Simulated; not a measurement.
Results of a calculation; reference values are marked as such.
All-electron atom: the thorium ion Th3+ in [Rn] 5f1. Code: a radial shooting solver on a logarithmic mesh with Libxc functionals. Model: scalar-relativistic Kohn-Sham, PBE, spin-unpolarised, spherical densities, finite nucleus; Fermi nuclear charge, rms radius 5.7848 fm.

Unscreened Slater integrals over Kohn-Sham orbitals (hartree).

\begin{tabular}{lr}
integral & value \\ \hline
F0(5f,5f) & 0.57810 \\
F2(5f,5f) & 0.28322 \\
F4(5f,5f) & 0.18235 \\
F6(5f,5f) & 0.13282 \\
F0(5f,6p) & 0.51486 \\
F2(5f,6p) & 0.24635 \\
G2(5f,6p) & 0.18802 \\
G4(5f,6p) & 0.13515 \\
F0(5f,6s) & 0.57682 \\
G3(5f,6s) & 0.20067 \\
F0(5f,5d) & 0.70422 \\
F2(5f,5d) & 0.31243 \\
F4(5f,5d) & 0.19477 \\
G1(5f,5d) & 0.35338 \\
G3(5f,5d) & 0.21640 \\
G5(5f,5d) & 0.15361 \\
F0(6p,6p) & 0.48118 \\
F2(6p,6p) & 0.26467 \\
F0(6p,6s) & 0.52224 \\
G1(6p,6s) & 0.32929 \\
F0(6p,5d) & 0.58477 \\
F2(6p,5d) & 0.19733 \\
G1(6p,5d) & 0.060846 \\
G3(6p,5d) & 0.057461 \\
F0(6s,6s) & 0.58209 \\
F0(6s,5d) & 0.68420 \\
G2(6s,5d) & 0.12207 \\
F0(5d,5d) & 0.96472 \\
F2(5d,5d) & 0.51176 \\
F4(5d,5d) & 0.34792 \\
\end{tabular}

Derived for the open shells (J is the average intra-shell exchange parameter used in DFT+U). 5f: F4/F2 = 0.644, F6/F2 = 0.469, J = (286 F2 + 195 F4 + 250 F6)/6435 = 0.02327 hartree.

The run behind this took 0.13 s of wall time on one thread (processor not recorded).
